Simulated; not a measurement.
Ionisation ladder of chlorine, from Cl to Cl16+. Each ion is in the ground configuration listed by NIST, and IE = E(next ion) - E(this ion), with E = 0 for the bare nucleus. Method: Dirac Kohn-Sham, BLYP, spin-unpolarised, spherical densities, finite nucleus; open shells fill j = l - 1/2 first; Fermi nuclear charge, rms radius 3.3654 fm; computed with a radial shooting solver on a logarithmic mesh with Libxc functionals.

species,configuration,"IE, Delta-SCF (eV)",-e(HOMO) (eV),HOMO,"IE, NIST (eV)",kind,error (eV)
Cl,[Ne] 3s2 3p5,13.676,8.411,3p3/2,12.968,exp.,+0.708
Cl+,[Ne] 3s2 3p4,25.229,19.213,3p3/2,23.814,exp.,+1.415
Cl2+,[Ne] 3s2 3p3,38.088,31.460,3p3/2,39.8,semi-emp.,-1.712
Cl3+,[Ne] 3s2 3p2,52.258,45.085,3p1/2,53.2,semi-emp.,-0.982
Cl4+,[Ne] 3s2 3p1,67.206,59.588,3p1/2,67.7,semi-emp.,-0.474
Cl5+,[Ne] 3s2,97.753,89.432,3s1/2,96.94,semi-emp.,+0.813
Cl6+,[Ne] 3s1,114.68,106.12,3s1/2,114.20,exp.,+0.5
Cl7+,[Ne],349.64,322.80,2p3/2,348.31,exp.,+1.3
Cl8+,[He] 2s2 2p5,405.19,376.95,2p3/2,400.85,exp.,+4.3
Cl9+,[He] 2s2 2p4,463.46,433.89,2p3/2,456.7,semi-emp.,+6.8
Cl10+,[He] 2s2 2p3,524.30,493.47,2p3/2,530.0,semi-emp.,-5.7
Cl11+,[He] 2s2 2p2,589.94,557.82,2p1/2,591.6,semi-emp.,-1.6
Cl12+,[He] 2s2 2p1,655.47,622.41,2p1/2,656.3,semi-emp.,-0.8
Cl13+,[He] 2s2,751.78,723.37,2s1/2,750.2,semi-emp.,+1.5
Cl14+,[He] 2s1,806.87,779.95,2s1/2,809.20,theory,-2.3
Cl15+,[He],3683.5,3557.1,1s1/2,3658.3,theory,+25.2
Cl16+,1s1,3922.6,3808.8,1s1/2,3946.3,theory,-23.7

Reference values: NIST Atomic Spectra Database (exp. = measured, semi-emp. = semi-empirical, theory = theoretical value adopted there). Errors are taken from the NIST values before rounding. The ionisation energy per charge of the ion left behind rises most, in proportion, at Cl15+ ([He]), from 53.791 to 230.22 eV. Against the entries that are not theoretical the mean signed error is +0.5 % and the largest +5.9 %. Spin polarisation and multiplet splitting are left out, so open shells lie too high by an amount that depends on their filling.

Beside tabulated values, note that spin-unpolarised runs miss the spin-polarisation part of the exchange energy of open shells.

Time and hardware: 17 timed runs behind this needed 0.03 to 0.08 s of wall time each (median 0.05 s), on one thread (processor not recorded).
